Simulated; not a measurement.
Isolated molecules relaxed with PBE0-D4/def2-TZVP; ΔE leaves out vibrations. CCSD(T)/CBS is the MP2 limit (def2-TZVPP, def2-QZVPP) plus CCSD(T) − MP2 in def2-TZVPP, frozen cores. This one scheme is used for every species. DFT in def2-TZVPP. Elements past krypton have def2 core potentials. For In outer-core shells are correlated without core-valence functions, which leaves a few kJ/mol of doubt a bond. Each species was taken in one conformer, which may not be the lowest.

Consider the hydrogenolysis of a C–N bond: `NC[O][InH2]` + H₂ → `C[O][InH2]` + NH₃.

```json
{"level": "PBE0-D4", "ΔE (kJ/mol)": "-56.0"}
{"level": "PBE", "ΔE (kJ/mol)": "-55.2"}
{"level": "PBE0", "ΔE (kJ/mol)": "-59.4"}
{"level": "SCS-MP2/def2-QZVPP", "ΔE (kJ/mol)": "-58.6"}
```

(1) What does CCSD(T)/CBS give? (Estimate.)

Largest T1 diagnostic among the species: 0.017.

Results:

(1) Computed: -57.8 kJ/mol. The listed levels differ from it by 1.8, 2.6, -1.6, -0.8 kJ/mol.

From PBE to PBE0 (25 % exact exchange), in def2-TZVPP and without D4, ΔE moves by −4.3 kJ/mol. In def2-TZVPP, CCSD(T) changes the Hartree–Fock value by +15.4 kJ/mol (the triples alone add +4.3 kJ/mol) and MP2 changes it by +17.3 kJ/mol.

CCSD(T)/CBS has its own doubt, a few kJ/mol and more with outer-core shells, so smaller differences from it don't rank the levels.

Wall times of runs on species here (2 to 10 atoms): PBE0-D4/def2-TZVPP single point (4 runs), 0.05 to 2.6 s each; CCSD(T)/def2-TZVPP single point (4 runs), 0.1 s to 2.6 min each. They ran on 2 to 4 threads of various AMD EPYC and Arm Neoverse processors (where recorded). Some hosts were shared, and the program was a development build.
